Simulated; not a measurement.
Problem. Md90+, configuration [Ne] 3s1. Method: scalar-relativistic Kohn-Sham, TASK exchange with Perdew-Wang LDA correlation, spin-polarised, spherical densities, finite nucleus; open shells are filled with parallel spins first (spin-orbit coupling, left out, can overturn this in heavy ions); meta-GGA in the generalised Kohn-Sham scheme; Fermi nuclear charge, rms radius 5.89 fm (estimated from 0.836 A^(1/3) + 0.57 fm); computed with a radial shooting solver on a logarithmic mesh with Libxc functionals. Some entries of the table are withheld. Estimate them.

| orbital | occ. | eigenvalue (hartree) | <1/r> (bohr^-1) |
|---|---|---|---|
| 1s up | 1 | -5741.370 | 146.8 |
| 1s down | 1 | -5740.975 | 146.8 |
| 2s up | 1 | -1388.508 | (1) |
| 2s down | 1 | -1388.160 | (2) |
| 2p up | 3 | -1180.092 | (3) |
| 2p down | 3 | -1179.777 | (4) |
| 3s up | 1 | (5) | 13.82 |

Solution. 
(1) 2s up <1/r> (bohr^-1): 35.12
(2) 2s down <1/r> (bohr^-1): 35.12
(3) 2p up <1/r> (bohr^-1): 27.63
(4) 2p down <1/r> (bohr^-1): 27.64
(5) 3s up eigenvalue (hartree): -566.5669

Time and hardware: the run behind this took 0.07 s of wall time on one thread (processor not recorded).
